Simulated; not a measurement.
Reaction (redistribution): `[CH3][Ga]([F])[SiH3]` + `[OH][GeH2][O][SiH3]` → `[CH3][GaH][F]` + `[SiH3][O][GeH2][O][SiH3]`

Program: an electronic-structure code. Geometries: PBE0-D4/def2-TZVP. ΔE: electronic, gas phase. CCSD(T)/CBS is the MP2 limit (def2-TZVPP, def2-QZVPP) plus CCSD(T) − MP2 in def2-TZVPP, frozen cores. Functionals use def2-TZVPP. B3LYP here is the variant with VWN-RPA as its local correlation; programs differ in this. For Ga, Ge outer-core shells are correlated without core-valence functions, which leaves a few kJ/mol of doubt a bond. Scalar relativity is left out up to krypton. One conformer a species, not always the lowest.

```tsv
level	ΔE (kJ/mol)
ωB97M-V	-81.5
B3LYP	-74.6
SCS-MP2/def2-TZVPP	-91.0
HF/CBS(def2)	-108.5
```

**Question.** What does CCSD(T)/CBS give? (Estimate.)

**Answer.** The program gave: -79.6 kJ/mol. The listed levels differ from it by -1.9, 5.0, -11.4, -28.9 kJ/mol.

Largest T1 diagnostic among the species: 0.014.

The D4 term adds −4.9 kJ/mol with B3LYP and −2.9 kJ/mol with PBE0; it sums over pairs of atoms, weighted by their polarisabilities, and B3LYP, whose exchange is more repulsive, gets the larger term. From PBE to PBE0 (25 % exact exchange), in def2-TZVPP and without D4, ΔE moves by −10.1 kJ/mol. In def2-TZVPP, CCSD(T) changes the Hartree–Fock value by +24.5 kJ/mol (the triples alone add +3.1 kJ/mol) and MP2 changes it by +18.0 kJ/mol.

CCSD(T)/CBS has its own doubt, a few kJ/mol and more with outer-core shells, so smaller differences from it don't rank the levels.

Wall times of runs on species here (7 to 13 atoms): PBE0-D4/def2-TZVPP single point (4 runs), 1.3 to 3.2 s each; wB97M-V/def2-TZVPP single point (4 runs), 5 to 12 s each; PBE0-D4/def2-TZVP relaxation (4 runs), 11 to 41 s each; CCSD(T)/def2-TZVPP single point (4 runs), 24 s to 3.6 min each. They ran on 4 to 8 threads of AMD EPYC 7B13 or Arm Neoverse V1 (where recorded). Some hosts were shared, and the program was a development build.
